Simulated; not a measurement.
Frontier orbitals of `COB(N)OC`.

```json
{"atom": "C1", "x (Å)": "0.9070", "y (Å)": "-1.1023", "z (Å)": "-1.4493"}
{"atom": "O2", "x (Å)": "0.5579", "y (Å)": "-0.5949", "z (Å)": "-0.1886"}
{"atom": "B3", "x (Å)": "-0.3899", "y (Å)": "0.3911", "z (Å)": "-0.0651"}
{"atom": "N4", "x (Å)": "-1.0695", "y (Å)": "0.9567", "z (Å)": "-1.1657"}
{"atom": "O5", "x (Å)": "-0.6948", "y (Å)": "0.8532", "z (Å)": "1.1861"}
{"atom": "C6", "x (Å)": "-0.0434", "y (Å)": "0.3212", "z (Å)": "2.3157"}
{"atom": "H7", "x (Å)": "1.6705", "y (Å)": "-1.8682", "z (Å)": "-1.3079"}
{"atom": "H8", "x (Å)": "1.3192", "y (Å)": "-0.3211", "z (Å)": "-2.0988"}
{"atom": "H9", "x (Å)": "0.0475", "y (Å)": "-1.5617", "z (Å)": "-1.9517"}
{"atom": "H10", "x (Å)": "-1.7563", "y (Å)": "1.6762", "z (Å)": "-1.0341"}
{"atom": "H11", "x (Å)": "-0.9219", "y (Å)": "0.6905", "z (Å)": "-2.1200"}
{"atom": "H12", "x (Å)": "-0.2261", "y (Å)": "-0.7528", "z (Å)": "2.4162"}
{"atom": "H13", "x (Å)": "1.0380", "y (Å)": "0.4802", "z (Å)": "2.2679"}
{"atom": "H14", "x (Å)": "-0.4382", "y (Å)": "0.8317", "z (Å)": "3.1952"}
```

Total charge 0; spin multiplicity 1. The geometry is a stationary point of PBE0-D4/def2-TZVP. It is one conformer, not always the lowest. Basis def2-TZVPP, the Gaussian-basis code of the program.

```tsv
functional	HOMO (eV)	LUMO (eV)	gap (eV)
PBE	-5.84	0.13	5.97
PBE0	-7.32	0.93	8.25
B3LYP	-7.07	0.58	7.65
LC-ωPBE	-10.16	2.93	13.09
ωB97X-V	-9.79	2.71	12.50
ωB97M-V	-9.71	2.23	11.94
HF	-10.99	3.34	14.33
```

Against PBE, PBE0 changes HOMO and LUMO by −1.48 and +0.79 eV, ωB97M-V by −3.87 and +2.10 eV. A gap of 5.97 eV thus becomes 11.94 eV for the same molecule, so an orbital gap means little without its functional. A positive LUMO is unbound and depends on the basis.

B3LYP here is the variant with VWN-RPA as its local correlation; programs differ in this. LC-ωPBE has ω = 0.4 bohr⁻¹.

Wall times of runs on this molecule (14 atoms): LC-wPBE/def2-TZVPP single point, 1.9 s; PBE0-D4/def2-TZVPP single point, 2 s; wB97X-V/def2-TZVPP single point, 5.5 s; wB97M-V/def2-TZVPP single point, 8 s; PBE0-D4/def2-TZVP relaxation, 76 s; PBE0-D4/def2-TZVP vibrational analysis, 2.2 min. They ran on 8 threads of Arm Neoverse V1. The hosts were shared with other jobs. The program was a development build.
